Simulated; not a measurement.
C₂H₇ClOSSn, SMILES `C[O][SnH]([Cl])[S]C` at its PBE0-D4/def2-TZVP geometry, where that method's forces vanish. The species carries charge 0 and has multiplicity 1. Sn: def2 effective core potential.

```xyz
13

C     1.0523    2.0876    0.0390
O     1.0416    0.6796   -0.0232
Sn   -0.0587   -0.2640   -1.3327
Cl   -2.1294    0.8093   -1.1843
S    -0.2255   -2.4695   -0.5163
C    -0.7699   -2.0797    1.1771
H     1.5000    2.5387   -0.8563
H     1.6585    2.3784    0.9012
H     0.0478    2.5066    0.1698
H     0.5160   -0.1007   -2.9243
H    -0.0451   -1.4438    1.6820
H    -1.7511   -1.6073    1.1717
H    -0.8366   -3.0353    1.6964
```

Q: What forces (eV/Å) does ωB97M-V/def2-TZVPP give on these atoms in the Gaussian-basis code of the program? (An estimate is asked.)

A: the program gave:
```
C1   0.026  0.343  0.053
O2  -0.049 -0.277 -0.050
Sn3  0.027 -0.024 -0.069
Cl4  0.046 -0.024  0.011
S5   0.043  0.036 -0.150
C6  -0.049  0.035  0.151
H7  -0.038 -0.045  0.069
H8  -0.058 -0.007 -0.084
H9   0.081 -0.041 -0.013
H10 -0.044 -0.009  0.129
H11 -0.063 -0.048 -0.032
H12  0.078 -0.033  0.010
H13  0.000  0.095 -0.025
```

Wall times of runs on this molecule (13 atoms): PBE0-D4/def2-TZVPP single point, 4.7 s; wB97M-V/def2-TZVPP single point, 10 s; PBE0-D4/def2-TZVP relaxation, 1.7 min. They ran on one NVIDIA H100 GPU, with 2 threads of AMD EPYC 7R13. The hosts and some GPUs were shared, so the times are rough. The program was a development build.
